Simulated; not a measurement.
Reactions of `F[C]([GaH2])=[CH][AlH2]`.

Computed with an electronic-structure code on PBE0-D4/def2-TZVP structures; ΔE is electronic, products minus reactants. CCSD(T)/CBS adds triple-zeta CCSD(T) − MP2 to the extrapolated MP2 energy (def2 sets, frozen cores). This one scheme is used for every species. Double bonds are as drawn, so ΔE can hold a change between cis and trans. DFT in def2-TZVPP. For Ga, Se outer-core shells are correlated without core-valence functions, which leaves a few kJ/mol of doubt a bond. Scalar relativity is left out up to krypton. One conformer a species, not always the lowest. Close contacts that the SMILES don't draw, and that count in the energies: H···Al 1.91 Å in `F/[C]([GaH2])=[CH]/[AlH2]`; Ga···O 2.10 Å in `[CH3][Al]([OH])[Se][GaH2]`; H···Al 1.86 Å in `N[SiH2]B[CH2][AlH2]`.

```
                                                                                              reaction  CCSD(T)/CBS(def2) (kJ/mol)
                  `F/[C]([GaH2])=[CH]/[AlH2]` + `N=C[SiH3]` → `N=[C]([AlH2])[SiH3]` + `C=[C](F)[GaH2]`                           ?
                                       `F/[C]([GaH2])=[CH]/[AlH2]` + H₂ → `F/C=[CH]/[AlH2]` + `[GaH3]`                          -2
                                    `F/[C]([GaH2])=[CH]/[AlH2]` + H–F → `F/C=[C](/F)[GaH2]` + `[AlH3]`                         142
              `F/[C]([GaH2])=[CH]/[AlH2]` + `O[Si](O)(O)O` → `O[Si](O)(O)[O][AlH2]` + `C=[C](F)[GaH2]`                           ?
                               `F/[C]([GaH2])=[CH]/[AlH2]` + `FCS` → `FC[S][GaH2]` + `F/C=[CH]/[AlH2]`                         -89
`F/[C]([GaH2])=[CH]/[AlH2]` + `[CH3][Al]([OH])[SeH]` → `[CH3][Al]([OH])[Se][GaH2]` + `F/C=[CH]/[AlH2]`                        -143
                  `F/[C]([GaH2])=[CH]/[AlH2]` + `CB[SiH2]N` → `N[SiH2]B[CH2][AlH2]` + `C=[C](F)[GaH2]`                         -34
```

**Question.** Fill in the missing values. (Best estimate.)

**Answer.** The calculation gave: `F/[C]([GaH2])=[CH]/[AlH2]` + `N=C[SiH3]` → `N=[C]([AlH2])[SiH3]` + `C=[C](F)[GaH2]`: +46.1 kJ/mol; `F/[C]([GaH2])=[CH]/[AlH2]` + `O[Si](O)(O)O` → `O[Si](O)(O)[O][AlH2]` + `C=[C](F)[GaH2]`: -124.8 kJ/mol.

Largest T1 diagnostic: 0.014, for `F/[C]([GaH2])=[CH]/[AlH2]`.

Wall-clock times of runs on species here (2 to 14 atoms): PBE0-D4/def2-TZVPP single point (18 runs), 0.05 to 7 s each on 2 to 4 threads, plus one NVIDIA H100 GPU for one of the runs; PBE0-D4/def2-TZVP vibrational analysis (17 runs), 0.15 s to 6 min each on 2 to 4 threads, plus one NVIDIA H100 GPU for one of the runs. They ran on various AMD EPYC, Arm Neoverse and Intel Xeon processors (where recorded). Some hosts and some GPUs were shared with other jobs. The program was a development build.
